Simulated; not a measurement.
Consider the formal exchange of groups at a B–C bond: `BCB` + `C=C(O)OC` → `B/C=C(/O)OC` + `BC`.

Calculated with an electronic-structure code (gas phase, PBE0-D4/def2-TZVP geometries, no zero-point term in ΔE). CCSD(T)/CBS adds triple-zeta CCSD(T) − MP2 to the extrapolated MP2 energy (def2 sets, frozen cores). This one scheme is used for every species. DFT in def2-TZVPP. B3LYP here is the variant with VWN-RPA as its local correlation; programs differ in this. One conformer a species, not always the lowest.

```tsv
level	ΔE (kJ/mol)	difference from CCSD(T)/CBS
PBE-D4	-23.1	-12.3
B3LYP-D4	-21.3	-10.5
ωB97X-V	-14.0	-3.2
ωB97M-V	-14.8	-4.0
B2PLYP	-18.7	-7.9
CCSD/def2-TZVPP	-11.3	-0.5
HF/def2-QZVPP	-13.2	-2.4
MP2/def2-QZVPP	-12.6	-1.8
HF/CBS(def2)	-13.1	-2.3
CCSD/CBS(def2)	-8.6	2.2
CCSD(T)/CBS	-10.8	0
```

Largest T1 diagnostic among the species: 0.013.

From PBE to PBE0 (25 % exact exchange), in def2-TZVPP and without D4, ΔE moves by +4.5 kJ/mol.

CCSD(T)/CBS has its own doubt, a few kJ/mol and more with outer-core shells, so smaller differences from it don't rank the levels.

Wall-clock times of runs on species here (7 to 13 atoms): PBE-D4/def2-TZVPP single point (4 runs), 1.5 to 3.2 s each; CCSD(T)/def2-TZVPP single point (4 runs), 7 s to 5.2 min each. They ran on 2 to 4 threads of Arm Neoverse V1 or Arm Neoverse V2 (where recorded). Some hosts were shared with other jobs. The program was a development build.
